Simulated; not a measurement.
Species: Ho2+. Configuration: [Xe] 4f11.

Calculated with a radial shooting solver on a logarithmic mesh with Libxc functionals: Dirac Kohn-Sham, LDA (Slater exchange, Perdew-Wang correlation), spin-unpolarised, spherical densities, finite nucleus; open shells are shared between the two j in proportion to 2j + 1; Fermi nuclear charge, rms radius 5.2022 fm.

Energy parts (hartree):
total: -12618.4906
kinetic: 13877.6727
electron-nucleus: -31139.0709
Hartree: 4906.2108
exchange-correlation: -263.3032

Orbitals (lengths in bohr, moments of r in powers of bohr; <r^-3> diverges for s and p1/2):
1s1/2: occ. 2; eigenvalue (hartree) -2035.454; <1/r> 75.97
2s1/2: occ. 2; eigenvalue (hartree) -340.7670; <1/r> 18.24
2p1/2: occ. 2; eigenvalue (hartree) -324.5242; <1/r> 18.22
2p3/2: occ. 4; eigenvalue (hartree) -293.0693; <1/r> 15.88; <r^-3> 11580
3s1/2: occ. 2; eigenvalue (hartree) -76.48904; <1/r> 6.666
3p1/2: occ. 2; eigenvalue (hartree) -69.35588; <1/r> 6.587
3p3/2: occ. 4; eigenvalue (hartree) -62.78839; <1/r> 5.989; <r^-3> 2506
3d3/2: occ. 4; eigenvalue (hartree) -50.49630; <1/r> 5.875; <r^-3> 425.6
3d5/2: occ. 6; eigenvalue (hartree) -49.05987; <1/r> 5.728; <r^-3> 373.7
4s1/2: occ. 2; eigenvalue (hartree) -15.50402; <1/r> 2.792
4p1/2: occ. 2; eigenvalue (hartree) -12.67106; <1/r> 2.685
4p3/2: occ. 4; eigenvalue (hartree) -11.19131; <1/r> 2.477; <r^-3> 564.6
4d3/2: occ. 4; eigenvalue (hartree) -6.51497; <1/r> 2.256; <r^-3> 81.84
4d5/2: occ. 6; eigenvalue (hartree) -6.24655; <1/r> 2.204; <r^-3> 70.61
4f5/2: occ. 4.71429; eigenvalue (hartree) -0.66602; <1/r> 1.619; <r^-3> 10.08
4f7/2: occ. 6.28571; eigenvalue (hartree) -0.62988; <1/r> 1.592; <r^-3> 9.616
5s1/2: occ. 2; eigenvalue (hartree) -2.38178; <1/r> 1.047
5p1/2: occ. 2; eigenvalue (hartree) -1.61481; <1/r> 0.9181
5p3/2: occ. 4; eigenvalue (hartree) -1.42697; <1/r> 0.8448; <r^-3> 70.18
5d3/2: occ. 0; eigenvalue (hartree) -0.51122; <1/r> 0.5358; <r^-3> 4.084
5d5/2: occ. 0; eigenvalue (hartree) -0.49824; <1/r> 0.5224; <r^-3> 3.453
5f5/2: occ. 0; eigenvalue (hartree) -0.14008; <1/r> 0.1618; <r^-3> 0.06113
5f7/2: occ. 0; eigenvalue (hartree) -0.13987; <1/r> 0.1619; <r^-3> 0.06513
6s1/2: occ. 0; eigenvalue (hartree) -0.54012; <1/r> 0.3854
6p1/2: occ. 0; eigenvalue (hartree) -0.38742; <1/r> 0.3215
6p3/2: occ. 0; eigenvalue (hartree) -0.36302; <1/r> 0.3039; <r^-3> 9.421

The highest occupied level is 4f7/2 at -17.140 eV. The density falls to 0.001 e/bohr^3 at r = 3.37 bohr. For comparison, the ionisation energy in NIST's Atomic Spectra Database is 22.79 eV (semi-empirical). In exact Kohn-Sham theory the highest level is minus the ionisation energy, but local and semilocal functionals leave it too shallow, through self-interaction and a potential that decays too fast; potentials with the right tail come closer.

Beside tabulated values, note that spin-unpolarised runs miss the spin-polarisation part of the exchange energy of open shells.

The run behind this took 0.23 s on one thread (processor not recorded).
